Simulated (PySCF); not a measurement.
Compound: InMe2(acnac), C7H14InNO.
Geometry (PBE0-D3(BJ)/def2-SVP, Å), atoms numbered from 1 in this order:
```
atom  x, y, z in Å
In1    1.4143    0.1336    1.0474
C2     0.9201    0.2507    3.1459
H3    -0.1662    0.3795    3.2560
H4     1.4292    1.0983    3.6271
H5     1.2202   -0.6709    3.6674
C6     3.2579    0.2180   -0.0726
H7     3.0400    0.0755   -1.1408
H8     3.9598   -0.5641    0.2536
H9     3.7462    1.1945    0.0610
O10    0.0798    1.5245    0.0410
C11   -0.9217    1.2809   -0.7003
C12   -1.6194    2.5017   -1.2372
C13   -1.4138    0.0158   -1.0472
C14   -0.9101   -1.2412   -0.6438
C15   -1.6270   -2.4675   -1.1497
N16    0.1324   -1.4252    0.1381
H17   -2.4891    2.2624   -1.8615
H18   -1.9367    3.1321   -0.3923
H19   -0.9009    3.0959   -1.8229
H20   -2.2878   -0.0025   -1.6977
H21   -2.4815   -2.2156   -1.7893
H22   -1.9922   -3.0683   -0.3016
H23   -0.9339   -3.0986   -1.7284
H24    0.3224   -2.4099    0.3078
```

The closed-shell ground state was solved at several levels (PySCF, density fitting, gas phase). Atoms past krypton carry effective core potentials; spin–orbit coupling is left out.

```
                          level  basis functions  total energy (Eh)  HOMO (eV)  LUMO (eV)  gap (eV)  dipole (D)
                 PBE0/def2-SVPD              327          -594.5720      -6.13      -1.10      5.03        2.78
PBE0/pcSseg-1 (def2-TZVP on In)              273          -594.8058      -6.06      -0.99      5.07        2.80
```

Question: Estimate the row for KT2/pcSseg-1 (def2-TZVP on In), a basis of 273 functions; the other rows only guide the guess.

Answer: Total energy -603.2536 Eh, HOMO -5.08 eV, LUMO -1.84 eV, gap 3.24 eV, dipole 2.59 D.

Question: Over all these levels, which gives the widest orbital gap and which the narrowest?

Answer: PBE0/pcSseg-1 (def2-TZVP on In) (global hybrid, 25 % exact exchange) has the widest, 5.07 eV, and KT2/pcSseg-1 (def2-TZVP on In) (GGA) the narrowest, 3.24 eV. The two share the basis. From the narrowest to the widest the HOMO moves by -0.98 eV and the LUMO by +0.85 eV.

Question: How far do the dipole and the HOMO energy spread over the levels?

Answer: The dipole runs from 2.59 to 2.80 D (mean 2.72 D) and the HOMO from -6.13 to -5.08 eV.

One conformer stands for the species.

Wall time of the runs with 24 atoms in the input: PBE0/pcSseg-1 In:def2-TZVP NMR shielding, 70 s; KT2/pcSseg-1 In:def2-TZVP NMR shielding, 74 s; TDDFT PBE0/def2-SVPD, 1.9 min. They ran on one thread of Intel Xeon 6975P-C. The times give a sense of scale, and aren't a controlled comparison. The hosts were shared, so the times are rough.
